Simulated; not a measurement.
Reaction (redistribution): `[CH3][SnH]([OH])[F]` + `CC[Si](N)(N)F` → `[CH3][SnH]([CH3])[OH]` + `N[Si](N)(F)CF`

Program: an electronic-structure code. Geometries: PBE0-D4/def2-TZVP. ΔE: electronic, gas phase. CCSD(T)/CBS is the MP2 limit (def2-TZVPP, def2-QZVPP) plus CCSD(T) − MP2 in def2-TZVPP, frozen cores. Elements past krypton have def2 core potentials. For Sn outer-core shells are correlated without core-valence functions, which leaves a few kJ/mol of doubt a bond. One conformer a species, not always the lowest.

`[CH3][SnH]([OH])[F]`:

Cartesian coordinates in Å:
```
C 0.269 -1.357 0.030
Sn -0.238 0.654 0.467
O -0.957 1.588 -1.093
F 1.454 1.512 0.811
H 0.680 -1.835 0.919
H -0.616 -1.901 -0.301
H 1.019 -1.364 -0.761
H -1.275 1.049 1.751
H -0.338 1.654 -1.823
```

`CC[Si](N)(N)F`:

Cartesian coordinates in Å:
```
C -0.557 -1.169 -1.373
C -1.158 -0.109 -0.453
Si 0.053 0.638 0.748
N 0.920 -0.407 1.776
N 1.207 1.521 -0.135
F -0.841 1.508 1.764
H -1.303 -1.588 -2.053
H 0.252 -0.758 -1.983
H -0.137 -1.998 -0.797
H -1.980 -0.536 0.132
H -1.609 0.699 -1.042
H 1.662 -0.993 1.433
H 0.524 -0.751 2.634
H 0.962 2.017 -0.975
H 2.007 1.927 0.322
```

`[CH3][SnH]([CH3])[OH]`:

Z-matrix (Å, degrees):
```
C
Sn 1 2.127
H 1 1.090 2 109.7
H 1 1.091 2 110.8 3 120.6
H 1 1.090 2 109.2 3 -119.3
C 2 2.137 1 113.4 3 177.8
O 2 1.979 1 102.6 3 62.2
H 2 1.719 1 113.5 3 -53.5
H 6 1.090 2 110.1 1 -176.7
H 6 1.091 2 110.5 1 63.0
H 6 1.090 2 109.3 1 -57.0
H 7 0.959 2 113.7 1 -158.4
```

`N[Si](N)(F)CF`:

Z-matrix (Å, degrees):
```
Si
N 1 1.692
F 1 1.604 2 116.0
N 1 1.695 2 110.2 3 -117.4
C 1 1.885 2 105.5 3 117.1
H 2 1.007 1 119.6 3 -85.4
H 2 1.006 1 122.1 3 65.4
H 4 1.004 1 123.3 2 -43.8
H 4 1.005 1 122.6 2 147.1
F 5 1.399 1 110.4 2 -42.2
H 5 1.095 1 111.9 2 -162.5
H 5 1.095 1 111.0 2 77.1
```

| level | ΔE (kJ/mol) |
| --- | --- |
| SCS-MP2/def2-TZVPP | 145.1 |
| CCSD(T)/def2-TZVPP | 140.7 |
| MP2/CBS(def2) | 152.5 |
| CCSD/CBS(def2) | 145.8 |

Question: What does CCSD(T)/CBS give? (An estimate is asked.)

Answer: The calculation gave: +146.0 kJ/mol. The listed levels differ from it by -0.9, -5.3, 6.5, -0.2 kJ/mol.

Largest T1 diagnostic among the species: 0.013.

CCSD(T)/CBS has its own doubt, a few kJ/mol and more with outer-core shells, so smaller differences from it don't rank the levels.

Wall times of runs on species here (9 to 15 atoms): PBE0-D4/def2-TZVPP single point (4 runs), 1.6 to 14 s each on 2 to 4 threads, plus one NVIDIA H100 GPU for one of the runs; MP2/def2-QZVPP single point (4 runs), 6 to 75 s each on 2 to 4 threads, plus one NVIDIA H100 GPU for one of the runs; CCSD(T)/def2-TZVPP single point (4 runs), 13 s to 8.4 min each on 2 to 4 threads, plus one NVIDIA H100 GPU for one of the runs; PBE0-D4/def2-TZVP vibrational analysis (3 runs), 81 s to 5.9 min each on 4 threads. They ran on various AMD EPYC, Arm Neoverse and Intel Xeon processors (where recorded). Some hosts and some GPUs were shared, and the program was a development build.
